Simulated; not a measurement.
Program: an electronic-structure code.

input.yaml

```yaml
crystal:
  periodic: [false, false, false]
  atoms:
    - { symbol: C, position_ang: [0.100742, -1.382249, 2.757988] }
    - { symbol: Al, position_ang: [0.014558, -0.531376, 1.062718] }
    - { symbol: Si, position_ang: [1.660848, -1.032435, -0.566759] }
    - { symbol: Al, position_ang: [0.883662, 0.065022, -2.440376] }
    - { symbol: Si, position_ang: [-0.539442, 1.790491, -1.965532] }
    - { symbol: Si, position_ang: [-1.403237, 1.106745, 0.248128] }
    - { symbol: H, position_ang: [1.040913, -2.046563, 2.936259] }
    - { symbol: H, position_ang: [-0.092042, -0.911898, 3.716908] }
    - { symbol: H, position_ang: [-0.711764, -2.10021, 2.739991] }
    - { symbol: H, position_ang: [2.635037, -0.060194, -0.017759] }
    - { symbol: H, position_ang: [2.336034, -2.354201, -0.7901] }
    - { symbol: H, position_ang: [0.96431, -0.09909, -3.980725] }
    - { symbol: H, position_ang: [0.401281, 2.995818, -1.819718] }
    - { symbol: H, position_ang: [-1.594953, 2.3655, -2.77013] }
    - { symbol: H, position_ang: [-1.698205, 2.153524, 1.198941] }
    - { symbol: H, position_ang: [0.250742, -1.282249, 2.757988] }
magnetization:
  spin_polarized: true
basis:
  gaussian: { orbitals: STO-3G }
hamiltonian:
  xc: blyp
md:
  timestep: 2.5
  n_steps: 25
  ensemble: nvt_langevin
  temperature: 400.0
  initial_velocities: maxwell_boltzmann
  seed: 842811
  friction: 0.01
```

Command:

```bash
$ dft run input.yaml --threads 1 --pin off --max-ram 2048MiB --backend cpu --events-out ev --progress --plain --runs-dir out
```

**Question.** What happens when this is run, and what is wrong with the input?

**Answer.** The last atom was typed 0.18 Å from the first. The program accepted the input, but its numbers aren't properties of this system. The run was cut off at its time limit.

```
md step     0: t =     0.00 fs  T =   375.0 K  F+E_penalty+E_count = -37333.08590622 eV  E_kin = 0.775560 eV  (226 SCF iters)
Error: SIGTERM received: run cancelled behind 142 evaluations of the mean field
```

The BLYP/STO-3G dynamics run behind this (16 atoms in its input) was stopped at its time limit after 90 s of wall time on one thread of Arm Neoverse V2, with a peak memory of 0.16 GiB. The host was shared, so the time is rough. The program was a development build.
